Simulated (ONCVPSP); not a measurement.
# What one change does to a pseudopotential (Am, ONCV)

```
Element                 : Am (Z = 95)
Generator               : ONCVPSP 4.0.1
Type                    : optimised norm-conserving Vanderbilt (ONCV)
Functional              : PBE
Relativity              : scalar-relativistic
Frozen core             : [Xe] 4f14 5d10 5f6
Valence charge          : 11
Reference configuration : 6s2 6p6 6d1 7s2
Partial waves           : 6s+7s: rc 2.15 bohr, ncon 4, nbas 7, qcut 5 1/bohr, 2 projectors; 6p: rc 2.90 bohr, ncon 4, nbas 9, qcut 5.2 1/bohr, 3 projectors, debl 3.7 Ha; 6d: rc 4.00 bohr, ncon 4, nbas 8, qcut 4.5 1/bohr, 3 projectors, debl 3.4 Ha
Local potential         : polynomial inside 2.10 bohr (lpopt 1, dvloc0 0 Ha)
Core correction         : Teter function, fcfact 1.75, rcfact 1.45
```

All-electron outer shells of the reference configuration (PBE, scalar-relativistic, ld1.x):

| shell | level (eV) | outermost node (bohr) | outermost maximum (bohr) |
| --- | --- | --- | --- |
| 6s | -54.03 | 0.73 | 1.26 |
| 6p | -25.33 | 0.83 | 1.50 |
| 5f | -5.99 | 0.41 | 0.95 |
| 7s | -4.45 | 1.64 | 3.31 |
| 6d | -2.10 | 1.00 | 2.27 |

Change: p: rc 3.28. In the p channel the program set the typed energies aside and used -0.931, 0.050, 3.750 Ha.

Cutoffs: the cutoffs (Ha) at which the residual kinetic energy of the hardest occupied pseudo-wave falls to 1 and 0.1 mHa per electron; they do not see the model core or the augmentation charge, which bear on the density cutoff. Errors are all-electron minus pseudo energies relative to the spin-unpolarised reference configuration.

Q: Predict the effect on cutoff, ghosts and configuration errors.

A: The potential gets neither clearly harder nor softer (10 Ha and 12 Ha → 10 Ha and 12 Ha); the errors of the 3 common tests hardly move; neither file shows a bound ghost.

```csv
quantity,base,changed
"cutoff, loose",10 Ha,10 Ha
"cutoff, tight",12 Ha,12 Ha
loose cutoff by channel,"s 10 Ha, p 5.7 Ha, d 5.2 Ha","s 10 Ha, p 6.2 Ha, d 5.2 Ha"
bound ghosts,none,none
GHOST(+) flags under 300 eV,none,none
tests with a reliable result,3 of 4,3 of 4
"error for 6s2 6p6 6d1 7s1, meV [ΔE 7.03 eV]",-17,-17
"error for 6s2 6p6 6d1 7s0, meV [ΔE 19.68 eV]",-76,-74
"error for 6s2 6p5 6d1 7s2, meV [ΔE 29.91 eV]",-465,-484
s: phases at 2.18 bohr within 0.05 rad from the reference energy up to (Ha; the scan ends near 5),4.3,4.3
d: phases at 4.06 bohr within 0.05 rad from the reference energy up to (Ha; the scan ends near 5),0.1,0.1
"rms error of d²Exc/dni dnj with the model core, mHa",2.76,2.79
```

The phases are scanned on a grid, which can step over a narrow ghost, so a range of agreement may be shorter than given.

Timing: two timed runs behind this needed 8.9 s of wall time each, on one thread (processor not recorded).
